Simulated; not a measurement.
All-electron atom: neutral moscovium in [Rn] 5f14 6d8 7s2 7p3 7d2 (a chosen configuration; the ground configuration is not known).

Calculated with a radial shooting solver on a logarithmic mesh with Libxc functionals: Dirac Kohn-Sham, B86b exchange with PBE correlation, spin-unpolarised, spherical densities, point nucleus; open shells are shared between the two j in proportion to 2j + 1.

Energy parts (eV):
total: -1393875.85
kinetic: 2131863.09
electron-nucleus: -3993272.11
Hartree: 487948.31
exchange-correlation: -20415.14

Orbitals (lengths in bohr, moments of r in powers of bohr):
| orbital | occ. | eigenvalue (eV) | <r^4> |
|---|---|---|---|
| 1s1/2 | 2 | -208232.9 | 5.046e-08 |
| 2s1/2 | 2 | -42936.82 | 5.931e-06 |
| 2p1/2 | 2 | -41572.75 | 3.090e-06 |
| 2p3/2 | 4 | -28811.12 | 0.00001039 |
| 3s1/2 | 2 | -11580.10 | 0.0002174 |
| 3p1/2 | 2 | -10988.09 | 0.0001764 |
| 3p3/2 | 4 | -7883.532 | 0.0004219 |
| 3d3/2 | 4 | -7085.829 | 0.0002521 |
| 3d5/2 | 6 | -6580.453 | 0.0003116 |
| 4s1/2 | 2 | -3367.400 | 0.004086 |
| 4p1/2 | 2 | -3090.273 | 0.003957 |
| 4p3/2 | 4 | -2197.646 | 0.008329 |
| 4d3/2 | 4 | -1807.207 | 0.007803 |
| 4d5/2 | 6 | -1669.182 | 0.009265 |
| 4f5/2 | 6 | -1157.927 | 0.007412 |
| 4f7/2 | 8 | -1116.964 | 0.008024 |
| 5s1/2 | 2 | -912.8698 | 0.05812 |
| 5p1/2 | 2 | -790.4992 | 0.06357 |
| 5p3/2 | 4 | -530.0805 | 0.1316 |
| 5d3/2 | 4 | -363.7024 | 0.1694 |
| 5d5/2 | 6 | -327.9906 | 0.2023 |
| 5f5/2 | 6 | -129.9516 | 0.3849 |
| 5f7/2 | 8 | -122.0126 | 0.4228 |
| 6s1/2 | 2 | -192.6249 | 0.9290 |
| 6p1/2 | 2 | -147.4437 | 1.208 |
| 6p3/2 | 4 | -88.5967 | 2.846 |
| 6d3/2 | 3.2 | -37.4814 | 6.891 |
| 6d5/2 | 4.8 | -32.0954 | 8.815 |
| 7s1/2 | 2 | -28.7447 | 24.50 |
| 7p1/2 | 1 | -17.2536 | 46.00 |
| 7p3/2 | 2 | -9.2143 | 142.6 |
| 7d3/2 | 0.8 | -1.3229 | 2378 |
| 7d5/2 | 1.2 | -1.1144 | 3247 |

The highest occupied level is 7d5/2 at -1.114 eV. The density falls to 0.001 e/bohr^3 at r = 5.58 bohr.

The calculation behind this took 0.25 s of wall time on one thread (processor not recorded).
